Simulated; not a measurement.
Species: the lawrencium ion Lr3+. Configuration: [Rn] 5f13 6d1 (not the ground configuration). Method: scalar-relativistic Kohn-Sham, LDA (Slater exchange, Perdew-Wang correlation), spin-unpolarised, spherical densities, finite nucleus; Fermi nuclear charge, rms radius 5.95 fm (estimated from 0.836 A^(1/3) + 0.57 fm); computed with a radial shooting solver on a logarithmic mesh with Libxc functionals.

Local quantities along the radius. ELF = 1/(1 + alpha^2) is the electron localisation function; alpha = (tau - tau_W)/tau_unif compares the Pauli kinetic energy density with that of the uniform gas. tau is taken from the large components.

r (bohr),ELF,alpha
0.0008979,1.000,0.01801
0.001217,1.000,0.02210
0.001649,0.999,0.02836
0.002235,0.999,0.03855
0.003029,0.997,0.05645
0.004105,0.992,0.09080
0.005564,0.974,0.1637
0.00754,0.900,0.3329
0.01022,0.660,0.7185
0.01385,0.376,1.289
0.01877,0.376,1.288
0.02544,0.621,0.7807
0.03448,0.750,0.5776
0.04672,0.587,0.8388
0.06383,0.349,1.366
0.08651,0.580,0.8517
0.1172,0.676,0.6915
0.1589,0.349,1.367
0.2153,0.550,0.9037
0.2919,0.692,0.6676
0.3955,0.323,1.449
0.5361,0.537,0.9290
0.7265,0.597,0.8211
0.9846,0.456,1.093
1.334,0.521,0.9593
1.808,0.435,1.139
2.451,0.123,2.666
3.322,0.012,8.945
4.502,0.001,31.12
6.101,0.000,199.7

On this mesh the ELF has minima near r = 0.016, 0.064, 0.16, 0.40, 0.98 bohr, which separate the shells, and maxima near 0.034 (0.75), 0.10 (0.69), 0.25 (0.69), 0.62 (0.64), 1.3 (0.52).

Self-consistent cycle (total energy in hartree, residual of the potential): 1: -37437.64132, 3e+01; 2: -37468.92552, 1e+01; 3: -37472.87961, 2e+00; 4: -37471.70247, 1e+00; 5: -37472.06578, 3e-01; 6: -37472.08278, 6e-02; 7: -37472.08441, 1e-02; 8: -37472.08454, 5e-03; 9: -37472.08456, 5e-04; 10: -37472.08456, 2e-04; 11: -37472.08456, 2e-05; 12: -37472.08456, 1e-06; 13: -37472.08456, 3e-08; 14: -37472.08456, 1e-08.

The run behind this took 0.24 s on one thread of Arm Neoverse N1. The host was shared, so the time is rough.
